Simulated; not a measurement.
Consider the ligand exchange at a Ga–O bond: `[CH3][GaH][O][InH2]` + `C[SeH]` → `[CH3][GaH][Se]C` + `[OH][InH2]`.

Computed with an electronic-structure code on PBE0-D4/def2-TZVP structures; ΔE is electronic, products minus reactants. CCSD(T)/CBS is the MP2 limit (def2-TZVPP, def2-QZVPP) plus CCSD(T) − MP2 in def2-TZVPP, frozen cores. Functionals use def2-TZVPP. HSE06 is defined as in plane-wave codes. def2 core potentials past Kr. For Ga, In, Se outer-core shells are correlated without core-valence functions, which leaves a few kJ/mol of doubt a bond. Scalar relativity is left out up to krypton. Each species was taken in one conformer, which may not be the lowest.

| level | ΔE (kJ/mol) | difference from CCSD(T)/CBS |
| --- | --- | --- |
| r2SCAN0-D4 | -47.0 | -6.0 |
| BHLYP-D4 | -42.2 | -1.2 |
| B2PLYP | -36.0 | 5.0 |
| r2SCAN | -43.8 | -2.8 |
| PBE0 | -49.0 | -8.0 |
| r2SCANh | -44.9 | -3.9 |
| HSE06 | -49.3 | -8.3 |
| LC-ωPBE | -39.8 | 1.2 |
| RPA@PBE/def2-TZVPP | -31.2 | 9.8 |
| HF/def2-SVP | -23.6 | 17.4 |
| MP2/def2-SVP | -18.0 | 23.0 |
| MP2/def2-TZVPP | -36.7 | 4.3 |
| SCS-MP2/def2-TZVPP | -31.8 | 9.2 |
| HF/def2-QZVPP | -34.7 | 6.3 |
| HF/CBS(def2) | -34.4 | 6.6 |
| CCSD/CBS(def2) | -41.3 | -0.3 |
| CCSD(T)/CBS | -41.0 | 0 |

Question: What do rigid-rotor, harmonic-oscillator terms from PBE0-D4/def2-TZVP frequencies (298.15 K, 1 bar) make of the CCSD(T)/CBS value? (Best estimate.)

Answer: The calculation gave: ΔZPE = +8.0 kJ/mol, ΔH = -33.2 kJ/mol, ΔS = -1 J/(mol·K), ΔG = -32.9 kJ/mol. Modes under 50 cm⁻¹ make the entropy rough.

Largest T1 diagnostic among the species: 0.017.

At CCSD(T), def2-SVP lies +23.4 kJ/mol from the extrapolated value and def2-TZVPP +5.0 kJ/mol. Leaving LDA and LC-ωPBE aside and taking each functional with its dispersion term where it has one, the values, not all of them listed here, spread over 15.6 kJ/mol, from HSE06-D4 to B97M-V.

CCSD(T)/CBS has its own doubt, a few kJ/mol and more with outer-core shells, so smaller differences from it don't rank the levels.

Wall times of runs on species here (5 to 11 atoms): LC-wPBE/def2-TZVPP single point (2 runs), 1 to 3.1 s each on 2 to 4 threads; BHLYP-D4/def2-TZVPP single point (4 runs), 1 to 4.7 s each on 2 to 4 threads; CCSD(T)/def2-QZVPP single point, 5 s on one NVIDIA H100 GPU, with 2 threads; B97M-V/def2-TZVPP single point (4 runs), 3 to 14 s each on 2 to 4 threads; MP2/def2-QZVPP single point (3 runs), 9.5 to 33 s each on 2 to 4 threads; CCSD(T)/def2-TZVPP single point (4 runs), 9 s to 5.4 min each on 2 to 4 threads. They ran on various AMD EPYC and Arm Neoverse processors (where recorded). Some hosts and some GPUs were shared, and the program was a development build.
